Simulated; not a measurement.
Charge is removed step by step from the 4d level of Ru, starting from [Kr] 4d7 5s1. Method: scalar-relativistic Kohn-Sham, PBE, spin-unpolarised, spherical densities, finite nucleus; Fermi nuclear charge, rms radius 4.4809 fm; computed with a radial shooting solver on a logarithmic mesh with Libxc functionals. At the starting occupation the eigenvalue is -5.203 eV. Estimate the energy to remove one whole electron from this level, the eigenvalue at the end, and how far E(n) bends from a straight line.

Answer. Delta-SCF 10.112 eV; final eigenvalue -15.402 eV; the deviation from the straight line is -1.277 eV at 0.5 electron removed, the largest on the grid computed. Slater's transition state (half an electron removed) gives 10.017 eV. Integrating minus the eigenvalue over the occupation (Janak's theorem) gives 10.112 eV. In this scalar-relativistic scheme the density is built from large components alone, so the theorem holds only approximately. The mean slope of the eigenvalue, de/dn, is 10.2 eV per electron.

Timing: 11 timed runs behind this took 0.13 to 0.15 s of wall time each (median 0.14 s), on one thread (processor not recorded).
